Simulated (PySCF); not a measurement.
Compound: C₃H₇FSi.
Cartesian coordinates in Å at the GFN2-xTB level; atoms count from 1:
```
atom  x, y, z in Å
C1     2.0046    0.0176   -0.5559
C2     1.0679   -0.0207    0.3742
C3    -0.2478   -0.7021    0.2246
Si4   -1.6823    0.5380    0.0607
F5    -3.0322   -0.3366   -0.0729
H6     1.8768   -0.4746   -1.5064
H7     2.9370    0.5348   -0.4088
H8     1.2232    0.4822    1.3201
H9    -0.4279   -1.3371    1.0960
H10   -0.2282   -1.3523   -0.6524
H11   -1.6104    1.3142   -1.1673
H12   -1.8795    1.3361    1.2619
```

Computed, not measured: TDDFT CAM-B3LYP/def2-SVPD, vertical, gas phase, core orbitals frozen in the response in PySCF.

Each state is given a Gaussian of 0.25 eV full width at half maximum, with ε(max) = 2.175×10⁸ f / Δν̃ (Δν̃ the width in cm⁻¹). The cross-section is σ = 3.8235×10⁻²¹ ε cm², given in Mb (10⁻¹⁸ cm²). The width is an assumption, not a result. The curve ends short of the highest state used, and states not computed would add to its high-energy end.

(E (eV), σ (Mb)): (6.20, 0.09), (6.26, 0.56), (6.32, 2.62), (6.38, 8.83), (6.45, 24.36), (6.51, 41.10), (6.57, 50.40), (6.63, 44.90), (6.69, 29.09), (6.75, 13.82), (6.81, 5.45), (6.87, 4.13), (6.93, 8.48), (6.99, 16.79), (7.05, 24.72), (7.11, 26.74), (7.17, 22.49), (7.23, 19.62), (7.29, 28.40), (7.35, 51.89), (7.41, 78.58), (7.47, 88.25), (7.53, 72.33), (7.59, 43.56), (7.65, 20.65), (7.72, 10.86), (7.78, 13.52), (7.84, 21.61), (7.90, 31.37), (7.96, 37.75)

Task: Locate the maxima and give the states behind the curve.

Result: 188 nm (6.58 eV), ε about 13000, made up of S1 (100%); 175 nm (7.10 eV), ε about 7000, made up of S2 (99%); 166 nm (7.46 eV), ε about 23000, made up of S3 (100%) (ε in L mol⁻¹ cm⁻¹; maxima over ε = 5, shares over 10%). At its high-energy end, 7.96 eV, the curve is still rising (ε about 9900, from S4 and S5). The states used: S1 6.58 eV (f 0.123); S2 7.09 eV (f 0.065); S3 7.46 eV (f 0.214); S4 7.84 eV (f 0.022); S5 7.99 eV (f 0.083); S6 8.16 eV (f 0.0027); S7 8.24 eV (f 0.014); S8 8.56 eV (f 0.033).

Task: On this curve, what absorbance would a 10⁻⁴ mol/L sample give at 193 nm over a 1 cm path?

Result: 193 nm is 6.424 eV, where ε is about 4600 L mol⁻¹ cm⁻¹, so A = ε c l ≈ 0.46 (Beer–Lambert, with the gas-phase spectrum and the assumed width).

Task: What would ε be at 7.46 eV, the highest of these maxima, with half the width (0.125 eV)?

Result: About 46200 L mol⁻¹ cm⁻¹ against 23100, a factor of about 2.00; a lone state at its own centre would give exactly 2.

Task: Coming from long wavelengths, where does ε first pass 100 L mol⁻¹ cm⁻¹?

Result: At about 198 nm (6.25 eV), 0.33 eV below S1.

Time: 36 s wall; peak memory 0.72 GiB. Hardware: Arm Neoverse N1, one thread, shared host with 64 logical CPUs at a one-minute load of 60.

One conformer stands for the species.
